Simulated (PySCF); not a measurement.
Compound: C5H3PS.
Numbering: `[CH:1]#[C:2][c:3]1[p:4][cH:5][cH:6][s:7]1`

NICS is the negative of the GIAO shielding at a point without a nucleus: at the ring centre (0) and 1 Å above and below it (1); zz is the component along the ring normal. Level: GIAO PBE0/pcSseg-1 (PySCF, non-relativistic, gas phase) on the GFN2-xTB geometry, one conformer.

Ring bond lengths (Å), with Mayer bond orders in brackets: C3–P4 1.727 (1.38), P4–C5 1.765 (1.14), C5–C6 1.353 (1.61), C6–S7 1.713 (1.17), S7–C3 1.740 (1.16).

What do the NICS probes read (ppm)?

| ring | type | NICS(0) | NICS(1), two faces | NICS(1)zz, two faces | rms pucker (Å) | centre to ring atoms, mean (Å) |
| --- | --- | --- | --- | --- | --- | --- |
| C3–P4–C5–C6–S7 | 5-membered ring with P and S; formal bonds all aromatic | -11.9 | -11.3 / -11.3 | -25.1 / -25.1 | 0.00 | 1.40 |

What can be read from them?

- C3–P4–C5–C6–S7: mean NICS(1)zz -25.1 ppm, shielded.

And the bond-length index? HOMA = 1 − mean of α(R − Ropt)² over the ring bonds, with Krygowski's 1993 parameters (CC: Ropt 1.388 Å, α 257.7 Å⁻²; CP: Ropt 1.698 Å, α 118.91 Å⁻²; CS: Ropt 1.677 Å, α 94.09 Å⁻²).

- C3–P4–C5–C6–S7: HOMA 0.71; the largest term is that of P4–C5, α(R − Ropt)² = 0.53.

At the second NICS(1) probe listed for ring C3–P4–C5–C6–S7, 1 Å off the ring, what do the in-plane components average?

The isotropic value is a third of the trace: (3 × -11.3 − (-25.1))/2 = -4.4 ppm.

What are the shieldings of the ring atoms and their hydrogens in the same run (means over atoms taken as equivalent)?

| atoms | environment | σ isotropic (ppm) |
| --- | --- | --- |
| C3 | substituted aromatic carbon | 16.9 |
| P4 | phosphorus bonded to 2 C | 46.5 |
| C5 | aromatic CH carbon | 34.6 |
| C6 | aromatic CH next to a ring sulfur | 40.7 |
| S7 | thiophene-type sulfur | 131.1 |
| H on C5 | aromatic hydrogen | 23.58 |
| H on C6 | aromatic hydrogen | 23.77 |

Cost: the PBE0/pcSseg-1 NMR shielding run behind this (10 atoms in its input) took 12 s on one thread (processor not recorded).
